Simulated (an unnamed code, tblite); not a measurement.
Species of one formula, C$_{8}$H$_{12}$Br$_{2}$FeN$_{4}$⁺ (sextet), each relaxed with PBE-D4/def2-SVP in the unnamed code.

The xTB rows come from tblite. Correlated methods freeze 35 core orbitals; core or outer-core shells of Br, Fe are correlated, in sets that lack core-valence functions. Single mean-field runs in def2-TZVP are fitted with def2-universal-jkfit.

A: At LDA (SPW92)/def2-TZVP an occupied level of the charge 1 sextet lies above an empty one of the other spin, so a lower spin may lie lower.

Other spin states weren't relaxed.

A: trans-[FeBr2(NCMe)4]+ (C8H12Br2FeN4⁺)

B: cis-[FeBr2(NCMe)4]+ (C₈H₁₂Br₂FeN₄⁺)

**Question.** Estimate which lies lowest at each level, and how far above it the others are (kcal/mol).

**Answer.** 
| level | A | B |
| --- | --- | --- |
| GFN1-xTB | 3.5 | 0.0 |
| GFN2-xTB | 3.2 | 0.0 |
| HF/STO-3G | 0.0 | 3.6 |
| HF/def2-SVP | 0.0 | 3.3 |
| LDA (SPW92)/def2-TZVP | 1.9 | 0.0 |
| PBE-D4/def2-SVP | 2.1 | 0.0 |
| PBE-D4/def2-TZVP | 1.9 | 0.0 |
| r2SCAN-D4/def2-TZVP | 1.3 | 0.0 |
| PBE0-D4/def2-SVP | 0.5 | 0.0 |
| PBE0-D4/def2-TZVP | 0.3 | 0.0 |
| RPA@PBE/def2-SVP | 3.2 | 0.0 |
| MP2/def2-SVP | 0.0 | 0.9 |
Point groups (tolerance 0.1 Å): A not assigned, B not assigned. A and B have the same bonds, so they are conformers or stereoisomers.

The unnamed code was a development build.
